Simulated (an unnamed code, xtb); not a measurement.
One start relaxed at several levels (xtb for GFN2-xTB, else the unnamed code in def2-TZVP; the unnamed code runs restricted): Cl2Cu2, start arrangement: zigzag chain, atoms in the order Cu-Cl-Cu-Cl.

```xyz
4

Cu    -0.9090    -2.4207    -1.7034
Cl    -0.3440    -0.2354    -1.0924
Cu     0.3440     0.2354     1.0924
Cl     0.9090     2.4207     1.7034
```
Charge 0, spin multiplicity 1.

Bonds are judged by distance (1.2 times the sum of covalent radii, 1.32 for bridging hydrogen, 1.5 where pieces are held stiffly; atoms across a flat four-ring of two O, N, S or halogen bridges, and doubly bridged s-block atoms, are not joined).

```json
[
 {"level": "GFN2-xTB", "first stationary point": "minimum", "lowering from it (kcal/mol)": "0.0", "final structure": "planar, 4 bonds (1 Cl with 1 neighbour, 1 Cl with 2 neighbours, 1 Cu with 2 neighbours, 1 Cu with 3 neighbours)", "point group": "Cs", "Cl–Cu bonds (Å)": "2.040 to 2.155", "lowest mode (cm⁻¹)": "54", "rough cost (core-s, shared machine)": "-"},
 {"level": "PBE0-D3(BJ)", "first stationary point": "minimum", "lowering from it (kcal/mol)": "0.0", "final structure": "(withheld)", "point group": "(withheld)", "Cl–Cu bonds (Å)": "(withheld)", "lowest mode (cm⁻¹)": "89", "rough cost (core-s, shared machine)": "400"}
]
```

Problem. Estimate the withheld PBE0-D3(BJ) entries.

Solution. 
- PBE0-D3(BJ), final structure: planar, 4 bonds (2 Cl with 2 neighbours, 2 Cu with 2 neighbours)
- PBE0-D3(BJ), point group: D2h
- PBE0-D3(BJ), Cl–Cu bonds (Å): 2.259

GFN2-xTB: Another start of this set ends 11.6 kcal/mol lower at this level (planar, 4 bonds (2 Cl with 2 neighbours, 2 Cu with 2 neighbours); D2h).
